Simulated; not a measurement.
Consider the formal exchange of groups at the Si–B bond: `CB(C)[SiH2]F` + `O[SiH2]F` → `O[SiH](F)[SiH2]F` + `CBC`.

Gas-phase electronic energies from the program, PBE0-D4/def2-TZVP geometries. CCSD(T)/CBS adds triple-zeta CCSD(T) − MP2 to the extrapolated MP2 energy (def2 sets, frozen cores). DFT in def2-TZVPP. B3LYP here is the variant with VWN-RPA as its local correlation; programs differ in this. HSE06 is defined as in plane-wave codes. Each species was taken in one conformer, which may not be the lowest.

(1) Is it downhill or uphill in electronic energy at CCSD(T)/CBS, and by how much? (An estimate is asked.)

(2) What do these levels give: PBE0-D4, B3LYP-D4, CAM-B3LYP-D4, ωB97X-V, B2PLYP, r2SCAN, r2SCANh, HSE06, SCS-MP2/def2-TZVPP, CCSD/def2-TZVPP, SCS-MP2/def2-QZVPP, CCSD/CBS(def2)? (Estimate.)

Largest T1 diagnostic among the species: 0.012.

Answers

(1) The program gave: Uphill: ΔE = +3.7 kJ/mol.

(2) The calculation gave: PBE0-D4 -0.2, B3LYP-D4 0.2, CAM-B3LYP-D4 1.3, ωB97X-V 0.7, B2PLYP 1.6, r2SCAN 0.7, r2SCANh 1.1, HSE06 -1.0, SCS-MP2/def2-TZVPP 5.9, CCSD/def2-TZVPP 5.2, SCS-MP2/def2-QZVPP 4.8, CCSD/CBS(def2) 3.4 kJ/mol.

At CCSD(T), def2-SVP lies +9.8 kJ/mol from the extrapolated value and def2-TZVPP +1.8 kJ/mol. In def2-TZVPP, CCSD(T) changes the Hartree–Fock value by +4.4 kJ/mol (the triples alone add +0.4 kJ/mol) and MP2 changes it by +5.9 kJ/mol. Leaving LDA and LC-ωPBE aside and taking each functional with its dispersion term where it has one, the values, not all of them listed here, spread over 5.2 kJ/mol, from PBE-D4 to ωB97M-V. LDA lies +4.4 kJ/mol from PBE without D4.

Wall times of runs on species here (6 to 13 atoms): PBE-D4/def2-TZVPP single point (4 runs), 1.5 to 2.5 s each; CCSD(T)/def2-SVP single point (4 runs), 0.85 to 4.3 s each; wB97M-V/def2-TZVPP single point (4 runs), 6 to 11 s each; PBE0-D4/def2-TZVP vibrational analysis (4 runs), 38 s to 2.1 min each. They ran on 2 to 4 threads of Arm Neoverse V2 or Intel Xeon Platinum 8488C (where recorded). Some hosts were shared with other jobs. The program was a development build.
